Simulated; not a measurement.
Valence configurations of Ra+ (all share [Rn]). Calculated with a radial shooting solver on a logarithmic mesh with Libxc functionals: scalar-relativistic Kohn-Sham, PBE, spin-polarised, spherical densities, finite nucleus; open shells are filled with parallel spins first (spin-orbit coupling, left out, can overturn this in heavy ions); Fermi nuclear charge, rms radius 5.7211 fm. Energies are relative to 7s1; eigenvalues in eV for spin up.

valence      E (eV)  moment (Bohr magnetons)   e(5f)   e(6d)   e(7p)   e(7s)
7s1           0.000                        1       -       -       -  -7.978
5f1           5.509                        1  -2.388       -       -       -
7p1           3.070                        1       -       -  -5.594       -
6d1           1.637                        1       -  -5.767       -       -
6d0.5 7s0.5   0.815                        1       -  -6.053       -  -7.692

NIST lists [Rn] 7s1 as the ground configuration; this level of theory agrees among the configurations tried. The energies are those of spherical high-spin densities, not of single terms.

Run times: 5 timed runs behind this needed 0.26 to 0.32 s of wall time each (median 0.26 s), on one thread (processor not recorded).
